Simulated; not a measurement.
The numbers below are computed, except where a source is named.
Task: Am V, configuration [Rn] 5f5. Code: a radial shooting solver on a logarithmic mesh with Libxc functionals. Model: Dirac Kohn-Sham, PBE, spin-unpolarised, spherical densities, point nucleus; open shells fill j = l - 1/2 first. Some entries of the table are withheld. Estimate them.

orbital,occ.,eigenvalue (eV),<r^2> (bohr^2)
1s1/2,2,-125380.4,0.0002382
2s1/2,2,-23738.01,0.003492
2p1/2,2,-22905.39,(1)
2p3/2,4,-18406.45,(2)
3s1/2,2,-6085.823,0.02262
3p1/2,2,-5709.113,0.02027
3p3/2,4,-4663.602,0.02636
3d3/2,4,-4078.295,0.01969
3d5/2,6,-3870.315,0.02130
4s1/2,2,-1611.669,0.1042
4p1/2,2,-1440.665,(3)
4p3/2,4,-1163.629,(4)
4d3/2,4,(5),0.1286
4d5/2,6,(6),0.1370
4f5/2,6,-490.7438,0.1282
4f7/2,8,-477.2595,0.1322
5s1/2,2,-395.9450,0.4383
5p1/2,2,-328.0133,0.4728
5p3/2,4,-259.7564,0.5945
5d3/2,4,-160.6863,0.7363
5d5/2,6,-150.4620,0.7868
6s1/2,2,-91.6390,2.039
6p1/2,2,-71.0238,2.476
6p3/2,4,-58.8213,3.197
5f5/2,5,-44.8114,1.653
5f7/2,0,-43.4396,1.728

Result: 
(1) 2p1/2 <r^2> (bohr^2): 0.002391
(2) 2p3/2 <r^2> (bohr^2): 0.003553
(3) 4p1/2 <r^2> (bohr^2): 0.1036
(4) 4p3/2 <r^2> (bohr^2): 0.1304
(5) 4d3/2 eigenvalue (eV): -894.8278
(6) 4d5/2 eigenvalue (eV): -844.4796

Cost: the run behind this took 0.2 s of wall time on one thread (processor not recorded).
